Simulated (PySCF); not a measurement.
Two species compared at the same levels of theory.

First species: C5H14Si2.
SMILES: `C=C([SiH3])[Si](C)(C)C`

Second species: C5H8N2O2Si.
SMILES: `C=CC1=NC(OC[SiH3])=NO1`

Levels: PBE0/pcSseg-1 for dipole moment, HOMO energy, LUMO energy and HOMO–LUMO gap; GFN2-xTB for rotational constant A and rotational constant C. Geometries: GFN2-xTB. Each structure is a single optimised conformer of the isolated species, non-relativistic unless stated; the electronic structure was computed with PySCF and density fitting.

The conformers computed, where there is a choice (atom-mapped SMILES and torsion angles):
- `[CH2:1]=[C:2]([SiH3:3])[Si:4]([CH3:5])([CH3:6])[CH3:7]`: C1–C2–Si4–C5 120°
- `[CH2:1]=[CH:2][c:3]1[n:4][c:5]([O:6][CH2:7][SiH3:8])[n:9][o:10]1`: C1–C2–C3–N4 -179°, N4–C5–O6–C7 180°, C5–O6–C7–Si8 180°

Values for the first species:

| Quantity | Value |
| --- | --- |
| Dipole moment | 0.75 D |
| HOMO energy | -7.78 eV |
| LUMO energy | -0.45 eV |
| HOMO–LUMO gap | 7.33 eV |
| Rotational constant A | 2.146 GHz |
| Rotational constant C | 1.019 GHz |

Task: Estimate the same properties for the second species, and the change in each.

Result: 
```csv
property,first,second,second less first
dipole moment,0.75 D,0.88 D,+0.13 D
HOMO energy,-7.78 eV,-7.41 eV,+0.37 eV
LUMO energy,-0.45 eV,-1.78 eV,-1.33 eV
HOMO–LUMO gap,7.33 eV,5.63 eV,-1.70 eV
rotational constant A,2.146 GHz,6.126 GHz,+3.980 GHz
rotational constant C,1.019 GHz,0.414 GHz,-0.605 GHz
```

On the first: The dipole equals about 2.5 × 10⁻³⁰ C·m (1 D = 3.33564 × 10⁻³⁰ C·m).

On the second: In atomic units the dipole is 0.35 e·bohr (1 au = 2.5417 D).

Cost: of two timed runs behind this (PBE0/pcSseg-1 NMR shielding; inputs of 18 to 21 atoms), the shorter took 64 s of wall time and the longer 81 s, on one thread of Arm Neoverse N1. The hosts were shared with other jobs, which can slow a run.
